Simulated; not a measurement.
Reactions of `N=C[SiH2][SiH2]N`.

Isolated molecules relaxed with PBE0-D4/def2-TZVP; ΔE leaves out vibrations. CBS: MP2 limit from def2 TZ/QZ plus the TZ coupled-cluster correction, frozen cores. This one scheme is used for every species. Functionals use def2-TZVPP. For Ge, Se outer-core shells are correlated without core-valence functions, which leaves a few kJ/mol of doubt a bond. Scalar relativity is left out up to krypton. Each species was taken in one conformer, which may not be the lowest.

```
                                                                     reaction  CCSD(T)/CBS(def2) (kcal/mol)
                          `N=C[SiH2][SiH2]N` + H–F → `N=CF` + `N[SiH2][SiH3]`                             ?
                   `N=C[SiH2][SiH2]N` + ethylene → `C=C[SiH2]C=N` + `N[SiH3]`                           1.7
                    `N=C[SiH2][SiH2]N` + `C=CS` → `C=CS[SiH2]N` + `N=C[SiH3]`                             ?
        `N=C[SiH2][SiH2]N` + `N[SiH](F)S` → `N[SiH2]S[SiH](N)F` + `N=C[SiH3]`                         -16.4
                 `N=C[SiH2][SiH2]N` + `C[SeH]` → `C[Se]C=N` + `N[SiH2][SiH3]`                           3.9
                      `N=C[SiH2][SiH2]N` + `NCN` → `NCN[SiH2]N` + `N=C[SiH3]`                         -13.4
`N=C[SiH2][SiH2]N` + `B[CH](F)[GeH3]` → `N[SiH2][SiH2]F` + `B[CH]([GeH3])C=N`                         -53.6
```

Q: Fill in the missing values. (An estimate is asked.)

A: Computed: `N=C[SiH2][SiH2]N` + H–F → `N=CF` + `N[SiH2][SiH3]`: +8.7 kcal/mol; `N=C[SiH2][SiH2]N` + `C=CS` → `C=CS[SiH2]N` + `N=C[SiH3]`: -14.9 kcal/mol.

Largest T1 diagnostic: 0.013, for `N=CF`.

Wall-clock times of runs on species here (2 to 14 atoms): PBE0-D4/def2-TZVPP single point (19 runs), 0.15 to 7.5 s each on 2 to 4 threads, plus one NVIDIA H100 GPU for 2 of the runs; PBE0-D4/def2-TZVP vibrational analysis (11 runs), 1.2 s to 2.7 min each on 2 to 4 threads. They ran on various AMD EPYC, Arm Neoverse and Intel Xeon processors (where recorded). Some hosts and some GPUs were shared, and the program was a development build.
